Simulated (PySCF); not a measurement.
## PBE on Th⁷⁹⁺ (thorium, charge +79)

Configuration: [Ne] 3s1, 2S determinant. All numbers are calculated (PySCF 2.14, the spin-free X2C one-electron Hamiltonian (Gaussian nucleus), in an even-tempered Gaussian basis (16 s from 28 bohr⁻², ratio 2.5; 12 p from 37 bohr⁻², ratio 2.5; 4 d from 130 bohr⁻², ratio 2.7; 4 f from 200 bohr⁻², ratio 2.7)).

- Total energy: -17636.34 hartree
- One-electron energy: -18598.08 hartree
- Hartree (Coulomb) energy: 1155.71 hartree
- Exchange-correlation energy: -193.97 hartree
- ⟨S²⟩: 0.7500
- ⟨L²⟩: 0.000
- Sum of ⟨r⟩: 0.6002 bohr
- Sum of ⟨r²⟩: 0.05196 bohr²

```tsv
shell	electrons	mean orbital energy (hartree)	rms radius, mean of both spins (bohr)
1s α	1	-4315.61553	0.0158
1s β	1	-4315.29719	0.0158
2s α	1	-1021.86656	0.0630
2s β	1	-1021.59150	0.0630
2p α	3	-906.88115	0.0588
2p β	3	-906.64142	0.0588
3s α	1	-421.34761	0.151
```

Spin-orbit coupling, which splits the p, d and f shells strongly at this Z, is absent.

Densities and radii are taken from the X2C orbitals without a picture-change correction, which distorts them close to the nucleus.
